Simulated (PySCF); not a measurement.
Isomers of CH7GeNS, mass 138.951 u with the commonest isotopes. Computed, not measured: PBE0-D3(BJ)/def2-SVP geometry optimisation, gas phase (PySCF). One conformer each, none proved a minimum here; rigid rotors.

Problem. Order these by out-of-plane moment Σ m c² = (Ia + Ib − Ic)/2, smallest first.
A. `[NH2:1][CH2:2][GeH2:3][SH:4]` with H–N1–C2–Ge3 165° and -75°, N1–C2–Ge3–S4 -43°, C2–Ge3–S4–H 22°
B. `[CH3:1][NH:2][GeH2:3][SH:4]` with C1–N2–Ge3–S4 55°, N2–Ge3–S4–H 70°
C. `[CH3:1][S:2][GeH2:3][NH2:4]` with C1–S2–Ge3–N4 -55°, S2–Ge3–N4–H 162° and -68°

Solution. A (10.45 u·Å²), B (12.49 u·Å²), C (18.69 u·Å²).

Problem. Order these by rotational constant A, smallest first.
A. `[CH3:1][S:2][GeH2:3][NH2:4]` with C1–S2–Ge3–N4 -55°, S2–Ge3–N4–H 162° and -68°
B. `[CH3:1][NH:2][GeH2:3][SH:4]` with C1–N2–Ge3–S4 55°, N2–Ge3–S4–H 70°
C. `[NH2:1][CH2:2][GeH2:3][SH:4]` with H–N1–C2–Ge3 165° and -75°, N1–C2–Ge3–S4 -43°, C2–Ge3–S4–H 22°

Solution. C (4169 MHz), B (5304 MHz), A (5990 MHz).

Problem. Order these by dipole moment, smallest first.
A. `[NH2:1][CH2:2][GeH2:3][SH:4]` with H–N1–C2–Ge3 165° and -75°, N1–C2–Ge3–S4 -43°, C2–Ge3–S4–H 22°
B. `[CH3:1][S:2][GeH2:3][NH2:4]` with C1–S2–Ge3–N4 -55°, S2–Ge3–N4–H 162° and -68°
C. `[CH3:1][NH:2][GeH2:3][SH:4]` with C1–N2–Ge3–S4 55°, N2–Ge3–S4–H 70°

Solution. C (1.87 D), B (2.08 D), A (3.76 D).

```csv
SMILES,point group,Ia (u·Å²),Ib (u·Å²),Ic (u·Å²),κ,μa (D),μb (D),μc (D)
C[NH][GeH2][SH],C1,95.29,219.87,290.18,-0.69,1.24,0.00,1.40
C[S][GeH2][NH2],C1,84.37,218.79,265.79,-0.80,1.56,1.36,0.18
N[CH2][GeH2][SH],C1,121.24,178.30,278.63,-0.13,3.75,0.22,0.16
```

Time and hardware: 3 timed runs behind this (PBE0-D3(BJ)/def2-SVP geometry optimisation; inputs of 11 atoms) needed 30 to 39 s of wall time each, on one thread of Arm Neoverse V2 (where recorded). Some hosts were shared, so the times are rough.
